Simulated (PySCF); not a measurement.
trans-1,3,3,3-tetrafluoropropene (C3H2F4), SMILES FC(F)(/C=C/F)F. Atoms are numbered in the order given.

```xyz
9

F      0.1623    -2.8470     0.0000
C     -0.2848    -1.5973     0.0000
C      0.5396    -0.5531     0.0000
C      0.0326     0.8506     0.0000
F      0.4654     1.5257    -1.0798
F      0.4654     1.5257     1.0798
F     -1.3121     0.9077     0.0000
H     -1.3759    -1.5277     0.0000
H      1.6237    -0.6832     0.0000
```

Coordinates come from a B3LYP-D3(BJ)/def2-SVP optimisation.

Level of theory: PBE/def2-TZVP run with PySCF.

ESP charges are fitted to the potential on shells at 1.4 to 2.0 van der Waals radii. Atomic charges (e):

| atom | ESP fit | meta-Löwdin | IAO | Löwdin |
|---|---|---|---|---|
| F1 | -0.12 | -0.22 | -0.23 | 0.22 |
| C2 | 0.14 | 0.19 | 0.17 | -0.27 |
| C3 | -0.40 | -0.23 | -0.27 | -0.17 |
| C4 | 0.45 | 0.74 | 0.78 | -0.73 |
| F5 | -0.15 | -0.26 | -0.27 | 0.21 |
| F6 | -0.15 | -0.26 | -0.27 | 0.21 |
| F7 | -0.15 | -0.26 | -0.27 | 0.21 |
| H8 | 0.14 | 0.14 | 0.17 | 0.14 |
| H9 | 0.24 | 0.15 | 0.19 | 0.16 |

Computed Mayer and Wiberg (Löwdin basis) orders of the bonds:
```
bond   Mayer  Wiberg
-----  -----  ------
F1–C2   1.11    1.82
C2–C3   1.83    2.04
C3–C4   1.03    1.17
C4–F5   1.17    1.77
C4–F6   1.17    1.77
C4–F7   1.17    1.75
C2–H8   0.96    0.86
C3–H9   0.93    0.81
```
